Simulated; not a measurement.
The numbers below are computed, except where a source is named.
All-electron atom: Er3+ in [Xe] 4f11 (the NIST ground configuration).

Level of theory: scalar-relativistic Kohn-Sham, LDA (Slater exchange, Perdew-Wang correlation), spin-polarised, spherical densities, point nucleus; open shells are filled with parallel spins first (spin-orbit coupling, left out, can overturn this in heavy ions) (a radial shooting solver on a logarithmic mesh with Libxc functionals).

Energy parts (eV):
total: -355829.94
kinetic: 385744.07
electron-nucleus: -871421.75
Hartree: 137150.66
exchange-correlation: -7302.92

Orbitals (lengths in bohr, moments of r in powers of bohr; <r^-3> diverges for s and p1/2; r(max) is where P^2 peaks):
1s down: occ. 1; eigenvalue (eV) -57358.28; r(max) 0.01287; <1/r> 77.52; <r^4> 8.659e-07
1s up: occ. 1; eigenvalue (eV) -57358.28; r(max) 0.01287; <1/r> 77.52; <r^4> 8.659e-07
2s up: occ. 1; eigenvalue (eV) -9664.832; r(max) 0.07329; <1/r> 18.04; <r^4> 0.0001346
2s down: occ. 1; eigenvalue (eV) -9664.770; r(max) 0.07329; <1/r> 18.04; <r^4> 0.0001346
2p up: occ. 3; eigenvalue (eV) -8555.188; r(max) 0.05957; <1/r> 16.67; <r^4> 0.0001023; <r^-3> 14310
2p down: occ. 3; eigenvalue (eV) -8555.142; r(max) 0.05957; <1/r> 16.67; <r^4> 0.0001023; <r^-3> 14310
3s up: occ. 1; eigenvalue (eV) -2191.993; r(max) 0.2074; <1/r> 6.650; <r^4> 0.005098
3s down: occ. 1; eigenvalue (eV) -2190.620; r(max) 0.2074; <1/r> 6.652; <r^4> 0.005091
3p up: occ. 3; eigenvalue (eV) -1854.499; r(max) 0.2040; <1/r> 6.214; <r^4> 0.005381; <r^-3> 3080
3p down: occ. 3; eigenvalue (eV) -1853.133; r(max) 0.2040; <1/r> 6.217; <r^4> 0.005372; <r^-3> 3083
3d up: occ. 5; eigenvalue (eV) -1431.128; r(max) 0.1663; <1/r> 5.892; <r^4> 0.004221; <r^-3> 409.0
3d down: occ. 5; eigenvalue (eV) -1430.063; r(max) 0.1663; <1/r> 5.895; <r^4> 0.004210; <r^-3> 409.4
4s up: occ. 1; eigenvalue (eV) -459.9012; r(max) 0.4738; <1/r> 2.815; <r^4> 0.1236
4s down: occ. 1; eigenvalue (eV) -457.1512; r(max) 0.4738; <1/r> 2.814; <r^4> 0.1237
4p up: occ. 3; eigenvalue (eV) -348.7182; r(max) 0.4952; <1/r> 2.576; <r^4> 0.1632; <r^-3> 700.2
4p down: occ. 3; eigenvalue (eV) -346.0199; r(max) 0.4952; <1/r> 2.575; <r^4> 0.1636; <r^-3> 699.4
4d up: occ. 5; eigenvalue (eV) -199.7677; r(max) 0.5112; <1/r> 2.278; <r^4> 0.2523; <r^-3> 78.22
4d down: occ. 5; eigenvalue (eV) -197.1434; r(max) 0.5113; <1/r> 2.275; <r^4> 0.2540; <r^-3> 78.03
5s up: occ. 1; eigenvalue (eV) -82.8512; r(max) 1.099; <1/r> 1.085; <r^4> 4.193
5s down: occ. 1; eigenvalue (eV) -81.6246; r(max) 1.104; <1/r> 1.077; <r^4> 4.300
5p up: occ. 3; eigenvalue (eV) -56.0650; r(max) 1.249; <1/r> 0.9149; <r^4> 8.105; <r^-3> 96.01
5p down: occ. 3; eigenvalue (eV) -55.1624; r(max) 1.256; <1/r> 0.9065; <r^4> 8.380; <r^-3> 93.71
4f up: occ. 7; eigenvalue (eV) -36.8417; r(max) 0.5042; <1/r> 1.716; <r^4> 1.489; <r^-3> 11.38
4f down: occ. 4; eigenvalue (eV) -34.5134; r(max) 0.5055; <1/r> 1.698; <r^4> 1.680; <r^-3> 11.17

The highest occupied level is 4f down at -34.513 eV. For comparison, the ionisation energy in NIST's Atomic Spectra Database is 42.42 eV (semi-empirical). In exact Kohn-Sham theory the highest level is minus the ionisation energy, but local and semilocal functionals leave it too shallow, through self-interaction and a potential that decays too fast; potentials with the right tail come closer. The density falls to 0.001 e/bohr^3 at r = 3.13 bohr. Spin moment in Bohr magnetons: 3.

Run time: the calculation behind this took 0.28 s of wall time on one thread (processor not recorded).
